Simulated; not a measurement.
Consider the hydrogenolysis of a C–O bond: `CB(C)CO` + H₂ → `CB(C)C` + H₂O.

Gas-phase electronic energies from the program, PBE0-D4/def2-TZVP geometries. CBS: MP2 limit from def2 TZ/QZ plus the TZ coupled-cluster correction, frozen cores. This one scheme is used for every species. Functionals use def2-TZVPP. B3LYP here is the variant with VWN-RPA as its local correlation; programs differ in this. One conformer a species, not always the lowest.

Is it downhill or uphill in electronic energy at CCSD(T)/CBS, and by how much? (Best estimate.)

The program gave: Downhill: ΔE = -1.29 eV.

What do these levels give: PBE-D4, B3LYP-D4, B2PLYP, r2SCAN, HF/def2-TZVPP, SCS-MP2/def2-TZVPP, CCSD/def2-TZVPP, CCSD(T)/def2-TZVPP, MP2/def2-QZVPP, SCS-MP2/def2-QZVPP, HF/CBS(def2), CCSD/CBS(def2)? (Best estimate.)

The program gave: PBE-D4 -1.16, B3LYP-D4 -1.20, B2PLYP -1.26, r2SCAN -1.20, HF/def2-TZVPP -1.36, SCS-MP2/def2-TZVPP -1.27, CCSD/def2-TZVPP -1.29, CCSD(T)/def2-TZVPP -1.26, MP2/def2-QZVPP -1.31, SCS-MP2/def2-QZVPP -1.29, HF/CBS(def2) -1.36, CCSD/CBS(def2) -1.32 eV.

Largest T1 diagnostic among the species: 0.010.

From PBE to PBE0 (25 % exact exchange), in def2-TZVPP and without D4, ΔE moves by −0.07 eV. In def2-TZVPP, CCSD(T) changes the Hartree–Fock value by +0.10 eV (the triples alone add +0.04 eV) and MP2 changes it by +0.07 eV.

Wall-clock times of runs on species here (2 to 14 atoms): PBE-D4/def2-TZVPP single point (4 runs), 0.1 to 4.4 s each on 2 to 4 threads; MP2/def2-QZVPP single point (2 runs), 12 to 49 s each on 4 threads. They ran on Arm Neoverse N1 or Intel Xeon 6975P-C (where recorded). Some hosts were shared, and the program was a development build.
